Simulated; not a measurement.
Gas-phase electronic energies from the program, PBE0-D4/def2-TZVP geometries. CCSD(T)/CBS adds triple-zeta CCSD(T) − MP2 to the extrapolated MP2 energy (def2 sets, frozen cores). This one scheme is used for every species. One conformer a species, not always the lowest.

Consider the ligand exchange at the Si–O bond: `O[Si]O` + `CNC` → `CN(C)[Si]O` + H₂O.

`O[Si]O`:

Cartesian coordinates in Å:
```
O 1.075 0.141 -1.008
Si -0.024 -0.911 -0.391
O -0.725 0.069 0.754
H 1.102 1.028 -0.630
H -1.428 -0.327 1.275
```

`CNC`:

```xyz
10

C    -0.086    1.204   -0.060
N    -0.113   -0.093   -0.695
C     0.264   -1.162    0.201
H    -0.432    1.969   -0.758
H     0.943    1.452    0.217
H    -0.697    1.268    0.856
H    -1.034   -0.271   -1.073
H     1.312   -1.041    0.492
H     0.173   -2.124   -0.307
H    -0.332   -1.202    1.128
```

`CN(C)[Si]O`:

```xyz
12

C    -0.299    0.989   -0.443
N     0.070   -0.275    0.140
C    -0.456   -0.443    1.477
Si    1.017   -1.568   -0.504
O     1.461   -1.051   -2.013
H     0.093    1.096   -1.457
H     0.086    1.829    0.149
H    -1.389    1.096   -0.500
H    -0.085    0.336    2.154
H    -0.152   -1.414    1.878
H    -1.552   -0.401    1.483
H     1.207   -0.194   -2.364
```

H₂O:

Cartesian coordinates in Å:
```
O 0.011 0.389 0.013
H -0.245 -0.164 -0.729
H 0.234 -0.225 0.716
```

```tsv
species	HF/def2-QZVPP energy (Eh)
`O[Si]O`	-439.99182
`CNC`	-134.30400
`CN(C)[Si]O`	-498.20533
H₂O	-76.06663
```

Problem. Work out ΔE.

Solution. ΔE = (-498.20533) + (-76.06663) − (-439.99182) − (-134.30400) = 0.02386 Eh = +0.65 eV. CCSD(T)/CBS gives +0.39 eV.

Largest T1 diagnostic among the species: 0.015.

In def2-TZVPP, CCSD(T) changes the Hartree–Fock value by −0.25 eV (the triples alone add −0.04 eV) and MP2 changes it by −0.28 eV. Leaving LDA and LC-ωPBE aside and taking each functional with its dispersion term where it has one, the values, not all of them listed here, spread over 0.17 eV, from revPBE-D4 to B2PLYP. LDA lies −0.10 eV from PBE without D4.

Wall times of runs on species here (3 to 12 atoms): revPBE-D4/def2-TZVPP single point (4 runs), 0.2 to 1.4 s each on 2 to 4 threads; PBE0-D4/def2-TZVPP single point (4 runs), 0.2 to 1.8 s each on 2 to 4 threads; LC-wPBE/def2-TZVPP single point, 1.4 s on 4 threads; MP2/def2-QZVPP single point (2 runs), 12 to 14 s each on 2 to 4 threads; CCSD(T)/def2-TZVPP single point (4 runs), 0.3 to 42 s each on 2 to 4 threads; CCSD(T)/def2-QZVPP single point (2 runs), 1.4 s to 2.1 min each on 2 threads. The processor was Intel Xeon 6975P-C (where recorded). Some hosts were shared with other jobs. The program was a development build.
